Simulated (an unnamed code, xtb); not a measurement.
Two isomers of C3H6BClO

Structure I is `B[C@@H]1OC[C@H]1Cl`, a singlet and structure II is `B[C@@H]1OC[C@@H]1Cl`, a singlet. Both are isolated molecules in the gas phase, relaxed with PBE-D3(BJ)/def2-SVP; the shapes shown needn't be the lowest conformers.

I (Å):

```xyz
12

C    -0.0538    0.1469    1.0390
C     0.9311   -0.8822   -0.4618
C    -0.1300   -1.3286    0.5563
B    -1.3013    0.9622    1.4721
Cl    0.2752   -2.6253    1.7150
O     0.6683    0.5034   -0.1713
H    -1.5423    2.0576    1.0065
H    -2.0049    0.4926    2.3468
H     0.6240    0.1797    1.9433
H     1.9586   -1.2015   -0.1658
H     0.7525   -1.1396   -1.5278
H    -1.1010   -1.5951    0.0978
```

II (Å):

| atom | x (Å) | y (Å) | z (Å) |
| --- | --- | --- | --- |
| C | -0.0269 | -0.5007 | 1.4621 |
| C | 1.2173 | -0.5283 | -0.1955 |
| C | -0.2063 | -1.0460 | 0.0335 |
| B | -1.2164 | 0.4867 | 1.7765 |
| Cl | -1.5054 | -0.0958 | -0.8447 |
| O | 1.2671 | 0.0781 | 1.1041 |
| H | -2.2863 | -0.0033 | 2.0837 |
| H | -1.0521 | 1.6882 | 1.8096 |
| H | 0.0868 | -1.3095 | 2.2252 |
| H | 1.3387 | 0.1981 | -1.0281 |
| H | 1.9612 | -1.3525 | -0.3200 |
| H | -0.4300 | -2.1147 | -0.1344 |

Estimate which is lower in electronic energy at CCSD(T)/def2-SVP + ΔMP2/def2-TZVPP, and by roughly how much.

Too close to call at this level: CCSD(T)/def2-SVP + ΔMP2/def2-TZVPP gives E(II) − E(I) = +0.23 kJ/mol.

Level by level:

| level | geometry | E(II) − E(I) (kJ/mol) | departure from the last row (kJ/mol) | job, with rough time for the two |
| --- | --- | --- | --- | --- |
| PBE-D3(BJ)/def2-SVP | PBE-D3(BJ)/def2-SVP | −3.98 | −4.21 | optimisation, 2.5 min |
| HF/def2-SVP | PBE-D3(BJ)/def2-SVP | +3.02 | +2.79 | part of the CCSD(T) run |
| MP2/def2-SVP | PBE-D3(BJ)/def2-SVP | −0.57 | −0.79 | part of the CCSD(T) run |
| CCSD(T)/def2-SVP | PBE-D3(BJ)/def2-SVP | −2.07 | −2.29 | single point |
| CCSD(T)/def2-SVP + ΔMP2/def2-TZVPP | PBE-D3(BJ)/def2-SVP | +0.23 |  | single point, 2.2 min |

As drawn, both hold the same kinds of bond in the same numbers.

The largest departure from CCSD(T)/def2-SVP + ΔMP2/def2-TZVPP is that of PBE-D3(BJ)/def2-SVP, 4.21 kJ/mol. Levels run at GFN2-xTB geometries aren't shown. The last row adds to CCSD(T) the change of the MP2 difference between the two basis sets, here +2.29 kJ/mol.

With thermal terms from frequencies at re-optimised GFN2-xTB minima (ideal gas, soft modes damped towards free rotors, one conformer each, 298.15 K, 1 atm): on the last row, ΔE + ΔZPE = +5.38, ΔH = +3.17, ΔG = +8.66 kJ/mol.

The correlated steps freeze 10 core orbitals. Codes used: unnamed code, xtb 6.7.1; the last row on 2 threads of AMD EPYC (Zen 3) on a shared host.
